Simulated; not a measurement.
Species: Cs I. Configuration: [Kr] 4d10 5s2 5p5.75 6s1 5d0.25 (fractional occupations, a model configuration).

All-electron calculation, Dirac Kohn-Sham, PBE, spin-unpolarised, spherical densities, finite nucleus; open shells are shared between the two j in proportion to 2j + 1; Fermi nuclear charge, rms radius 4.8041 fm. Program: a radial shooting solver on a logarithmic mesh with Libxc functionals.

Energy parts (hartree):
total: -7789.8551
kinetic: 8294.9401
electron-nucleus: -18939.8053
Hartree: 3047.6274
exchange-correlation: -192.6172

Orbitals (lengths in bohr, moments of r in powers of bohr; <r^-3> diverges for s and p1/2):
| orbital | occ. | eigenvalue (hartree) | <r^-3> | small-component weight |
|---|---|---|---|---|
| 1s1/2 | 2 | -1314.511 | - | 4.12e-02 |
| 2s1/2 | 2 | -206.1563 | - | 8.86e-03 |
| 2p1/2 | 2 | -193.9531 | - | 8.90e-03 |
| 2p3/2 | 4 | -181.0075 | 5924 | 8.41e-03 |
| 3s1/2 | 2 | -42.89289 | - | 2.66e-03 |
| 3p1/2 | 2 | -37.79427 | - | 2.60e-03 |
| 3p3/2 | 4 | -35.31340 | 1162 | 2.47e-03 |
| 3d3/2 | 4 | -26.35373 | 187.9 | 2.35e-03 |
| 3d5/2 | 6 | -25.82706 | 172.7 | 2.31e-03 |
| 4s1/2 | 2 | -8.12728 | - | 7.88e-04 |
| 4p1/2 | 2 | -6.29747 | - | 7.25e-04 |
| 4p3/2 | 4 | -5.79145 | 237.7 | 6.83e-04 |
| 4d3/2 | 4 | -2.81621 | 30.60 | 5.41e-04 |
| 4d5/2 | 6 | -2.73222 | 27.86 | 5.30e-04 |
| 5s1/2 | 2 | -1.01460 | - | 1.54e-04 |
| 5p1/2 | 1.91667 | -0.56839 | - | 1.15e-04 |
| 5p3/2 | 3.83333 | -0.50741 | 28.30 | 1.05e-04 |
| 5d3/2 | 0.1 | -0.02596 | 0.7268 | 2.04e-05 |
| 5d5/2 | 0.15 | -0.02406 | 0.6249 | 1.90e-05 |
| 6s1/2 | 1 | -0.08561 | - | 1.45e-05 |
| 6p1/2 | 0 | -0.03394 | - | 7.10e-06 |
| 6p3/2 | 0 | -0.03105 | 1.357 | 6.61e-06 |

The highest occupied level is 5d5/2 at -0.655 eV. The configuration is held as typed, so some empty levels lie below it. Summed over all electrons, <r^2> = 93.16 bohr^2, which gives a Langevin (diamagnetic) susceptibility term of -73.8 x 10^-6 cm^3/mol.

The calculation behind this took 0.22 s on one thread (processor not recorded).
